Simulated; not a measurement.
Reactions of `OC(F)[SiH2]Br`.

Isolated molecules relaxed with PBE0-D4/def2-TZVP; ΔE leaves out vibrations. CCSD(T)/CBS is the MP2 limit (def2-TZVPP, def2-QZVPP) plus CCSD(T) − MP2 in def2-TZVPP, frozen cores. This one scheme is used for every species. def2 core potentials past Kr. For Br, Te outer-core shells are correlated without core-valence functions, which leaves a few kJ/mol of doubt a bond. Scalar relativity is left out up to krypton. Each species was taken in one conformer, which may not be the lowest. Close contacts that the SMILES don't draw, and that count in the energies: Br···B 2.28 Å in `BC(C)Br`.

Q: Order these by ΔE at CCSD(T)/CBS, lowest first. (Best estimate.)
A. `OC(F)[SiH2]Br` + `BC(B)C` → `B[SiH2]C(O)F` + `BC(C)Br`
B. `OC(F)[SiH2]Br` + `C#COC=C` → `C#CO[SiH2]Br` + `C=CC(O)F`
C. `OC(F)[SiH2]Br` + `C[Si]N(C)C` → `C[SiH2]C(O)F` + `CN(C)[Si]Br`
D. `OC(F)[SiH2]Br` + `CC[TeH]` → `CC[SiH2]Br` + `OC(F)[TeH]`
E. `OC(F)[SiH2]Br` + `C[SiH](N)Cl` → `C[SiH2]Br` + `N[Si@@H](Cl)[C@H](O)F`
F. `OC(F)[SiH2]Br` + `OCO[SiH2]O` → `OC[SiH2]Br` + `O[SiH2]OC(O)F`
G. `OC(F)[SiH2]Br` + `CB(N)Cl` → `N[SiH2]C(O)F` + `CB(Cl)Br`

A: B (-1.69 eV), C (-0.58 eV), F (-0.40 eV), D (-0.18 eV), E (-0.02 eV), G (+0.90 eV), A (+1.59 eV).

Largest T1 diagnostic: 0.014, for `C[Si]N(C)C`.

Wall times of runs on species here (7 to 14 atoms): PBE0-D4/def2-TZVPP single point (22 runs), 1.2 to 4.9 s each on 2 to 4 threads; CCSD(T)/def2-TZVPP single point (22 runs), 6 s to 9.4 min each on 2 to 4 threads, plus one NVIDIA H100 GPU for 3 of the runs. They ran on various AMD EPYC, Arm Neoverse and Intel Xeon processors (where recorded). Some hosts and some GPUs were shared with other jobs. The program was a development build.
